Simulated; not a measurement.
Rf3.75+, configuration [Kr] 4d10 4f14 5s1.25 5p6 5d10 5f14 6s2 6p6 7s1 (fractional occupations, a model configuration). All-electron calculation, Dirac Kohn-Sham, PBEsol, spin-unpolarised, spherical densities, finite nucleus; Fermi nuclear charge, rms radius 5.95 fm (estimated from 0.836 A^(1/3) + 0.57 fm). Program: a radial shooting solver on a logarithmic mesh with Libxc functionals.

Unscreened Slater integrals over Kohn-Sham orbitals (hartree). Large and small components are both included.

| integral | value |
|---|---|
| F0(7s1/2,7s1/2) | 0.35165 |
| F0(7s1/2,5f7/2) | 0.44234 |
| G3(7s1/2,5f7/2) | 0.026118 |
| F0(7s1/2,5f5/2) | 0.44349 |
| G3(7s1/2,5f5/2) | 0.025101 |
| F0(7s1/2,6p3/2) | 0.41624 |
| G1(7s1/2,6p3/2) | 0.063368 |
| F0(5f7/2,5f7/2) | 0.98702 |
| F2(5f7/2,5f7/2) | 0.49488 |
| F4(5f7/2,5f7/2) | 0.32581 |
| F6(5f7/2,5f7/2) | 0.24037 |
| F0(5f7/2,5f5/2) | 0.99987 |
| F2(5f7/2,5f5/2) | 0.50135 |
| F4(5f7/2,5f5/2) | 0.33021 |
| G2(5f7/2,5f5/2) | 0.50027 |
| G4(5f7/2,5f5/2) | 0.32962 |
| G6(5f7/2,5f5/2) | 0.24327 |
| F0(5f7/2,6p3/2) | 0.71519 |
| F2(5f7/2,6p3/2) | 0.29254 |
| G2(5f7/2,6p3/2) | 0.15918 |
| G4(5f7/2,6p3/2) | 0.12252 |
| F0(5f5/2,5f5/2) | 1.0132 |
| F2(5f5/2,5f5/2) | 0.50852 |
| F4(5f5/2,5f5/2) | 0.33520 |
| F0(5f5/2,6p3/2) | 0.71931 |
| F2(5f5/2,6p3/2) | 0.28825 |
| G2(5f5/2,6p3/2) | 0.15010 |
| G4(5f5/2,6p3/2) | 0.11661 |
| F0(6p3/2,6p3/2) | 0.61405 |
| F2(6p3/2,6p3/2) | 0.33779 |

The calculation behind this needed 0.29 s (wall time) on one thread (processor not recorded).
